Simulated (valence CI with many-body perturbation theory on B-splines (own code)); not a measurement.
**Energy levels of Ra67+**

Calculated by valence CI with perturbative core correlation (CI+MBPT): three valence electrons over a frozen Dirac-Fock core [Ar], a basis of 9 s, 9 p, 10 d, 8 f, 5 g, 3 h, 1 i functions for each j, with the one-electron correlation potential Σ1 (screened to all orders), the two-electron term Σ2, the three-electron term Σ3, Breit, model QED; selected single and double excitations, second order for the rest (own B-spline code, finite nucleus).

No measured spectrum was set against this ion. As an estimate, large intervals hold to a few tenths of a per cent, small ones and those within an open d or f shell to about a per cent. The list stops below the first excitations out of the core. Only levels of the ground parity were solved; by the run's estimate the other parity begins above the list, which can be wrong where configurations are misplaced.

Levels 1 to 7 of 7, with energies above the lowest level, (3d3/2^3) J=3/2. "Leading %" is the weight of the configuration and term that name the level; weights of strongly mixed levels are sums over their largest components and can fall short. In the jj column 3d3/2^4 stands for four electrons in 3d with j = 3/2. Lifetimes count E1, E2, E3, M1 and M2 decay at the calculated energies, and are blank where another channel may lead or the interval is too uncertain; long ones can be off by a factor of two.

```
No.  Configuration  Term    J  E (cm⁻¹)  Leading %      g  Lifetime  Second component             Leading jj
  1            3d³    ²D  3/2         0         43  0.745                 39 % 3d³ ⁴F        3d3/2^3 (100 %)
  2            3d³    ⁴F  5/2   1264100         78  1.051   23.1 ns       19 % 3d³ ²D  3d3/2^2 3d5/2 (100 %)
  3            3d³    ⁴P  3/2   1324500         38  1.143   29.4 ns       34 % 3d³ ⁴F  3d3/2^2 3d5/2 (100 %)
  4            3d³    ²H  9/2   1354100         49  1.015                 41 % 3d³ ²G  3d3/2^2 3d5/2 (100 %)
  5            3d³    ²G  7/2   1364700         51  1.021   47.1 μs       26 % 3d³ ⁴F   3d3/2^2 3d5/2 (99 %)
  6            3d³    ⁴P  1/2   1379000         56  1.763   80.0 ns       44 % 3d³ ²P  3d3/2^2 3d5/2 (100 %)
  7            3d³    ²D  5/2   1629400         51  1.194    363 ns       25 % 3d³ ²F   3d3/2^2 3d5/2 (99 %)
```

The ionisation energy to 3d² ³F2 of the next ion comes out as 7895 eV (NIST: 7890 ± 40 eV (theoretical)). All 7 levels together are meant to be complete up to 2365500 cm⁻¹.

The calculation behind this took 28 s (wall time) on one thread of Arm Neoverse V2. The host was shared with other jobs, which can slow a run.
